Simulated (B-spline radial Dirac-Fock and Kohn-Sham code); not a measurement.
# Fm¹⁶⁺: scattering cross sections and density moments

System: the Fm¹⁶⁺ ion, [Xe] 4f14 5d10 5f4 6s2.

Input file task.json (cfg lists n, l and occupation; rrms is the nuclear radius in fm):

```json
{"items": [{
  "Z": 100,
  "q": 16,
  "cfg": [[1, 0, 2], [2, 0, 2], [2, 1, 6], [3, 0, 2], [3, 1, 6], [3, 2, 10], [4, 0, 2], [4, 1, 6], [4, 2, 10], [4, 3, 14], [5, 0, 2], [5, 1, 6], [5, 2, 10], [5, 3, 4], [6, 0, 2]],
  "A": 257,
  "rrms": 5.8852,
  "do": ["scatter"],
  "s": [0.0, 0.04, 0.05, 0.06, 0.08, 0.1, 0.13, 0.16, 0.21, 0.27, 0.34, 0.43, 0.55, 0.7, 0.9, 1.14, 1.45, 1.85, 2.36, 3.0, 3.82, 4.87, 6.2],
  "pz": [0, 0.1, 0.2, 0.3, 0.4, 0.5, 0.6, 0.8, 1.0, 1.2, 1.4, 1.6, 1.8, 2.0, 2.5, 3.0, 4.0, 5.0, 7.0, 10.0, 15.0, 20.0, 30.0, 40.0, 60.0, 100.0],
  "hv_scatter": [1000, 5000, 10000, 17479.3, 30000, 50000, 200000, 500000]
}]}
```

Command: `python xray_run.py task.json out`

These are calculated numbers from an atomic code on a B-spline grid; the model is Dirac-Fock orbitals of the configuration average with a finite nucleus.

```
Sum of ⟨r⟩                          : 29.97 bohr
Sum of ⟨r²⟩                         : 18.61 bohr²
Sum of ⟨1/r⟩                        : 908.50 per bohr
Langevin diamagnetic susceptibility : -14.7 × 10⁻⁶ cm³/mol
Lamb shielding (α²/3)Σ⟨1/r⟩         : 16130 ppm
```

Coherent scattering is the Thomson cross section weighted by f₀², without anomalous dispersion; incoherent scattering is Klein-Nishina weighted by S. The Lamb formula is the non-relativistic shielding expression. Electron correlation is left out. A dash stands where the photon energy is too low for the impulse approximation behind that column.

```
hν (keV)  coherent (b)  incoherent (b)  incoherent per electron (b)
       1          4645               –                            –
       5          3741           4.569                       0.0544
      10          2476           10.30                        0.123
 17.4793          1470           17.07                        0.203
      30         757.0           23.88                        0.284
      50         370.6           29.37                        0.350
     200         37.57           30.52                        0.363
     500         7.094           23.37                        0.278
```

Incoherent scattering overtakes coherent scattering between 200 and 500 keV.
